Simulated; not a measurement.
Q: Sg+, 105 electrons, occupied as [Rn] 5f14 6d3.5 7s1.5 (fractional occupations, a model configuration). All-electron calculation, non-relativistic Kohn-Sham, r2SCAN, spin-polarised, spherical densities, point nucleus; open shells are filled with parallel spins first (spin-orbit coupling, left out, can overturn this in heavy ions); meta-GGA in the generalised Kohn-Sham scheme; relativity is left out, which matters for an element this heavy. Program: a radial shooting solver on a logarithmic mesh with Libxc functionals. Some entries of the table are withheld. Estimate them.

orbital  occ.  eigenvalue (hartree)  <r> (bohr)
1s down     1             -4958.942     0.01425
1s up       1             -4958.942     0.01425
2s up       1             -886.7709     0.05933
2s down     1             -886.7647     0.05933
2p up       3             -861.7585     0.04996
2p down     3             -861.7541     0.04996
3s up       1             -234.8339      0.1461
3s down     1             -234.8330      0.1461
3p up       3             -222.2377      0.1381
3p down     3             -222.2368      0.1381
3d up       5             -198.7195      0.1190
3d down     5             -198.7165      0.1190
4s up       1             -64.31346      0.3036
4s down     1             -64.31200      0.3036
4p up       3             -58.18167      0.3011
4p down     3             -58.17958      0.3011
4d up       5             -46.69047      0.2932
4d down     5             -46.68698      0.2932
4f up       7             -30.59641      0.2727
4f down     7             -30.59289      0.2727
5s up       1             -15.04917      0.6049
5s down     1             -15.04226      0.6050
5p up       3             -12.44106      0.6225
5p down     3             -12.43455      0.6226
5d up       5              -7.75266      0.6673
5d down     5              -7.74596      0.6671
6s up       1              -2.45873       1.341
6s down     1              -2.38963       1.326
5f up       7              -1.97202      0.8171
5f down     7              -1.95719      0.8124
6p up       3              -1.68813       1.482
6p down     3              -1.60265       1.460
6d up     3.5              -0.55763       2.040
6d down     0              -0.44437       2.068
7s up       1                   (1)         (2)
7s down   0.5                   (3)         (4)

A: 
(1) 7s up eigenvalue (hartree): -0.40736
(2) 7s up <r> (bohr): 3.379
(3) 7s down eigenvalue (hartree): -0.34336
(4) 7s down <r> (bohr): 3.698

Run time: the run behind this needed 0.31 s (wall time) on one thread (processor not recorded).
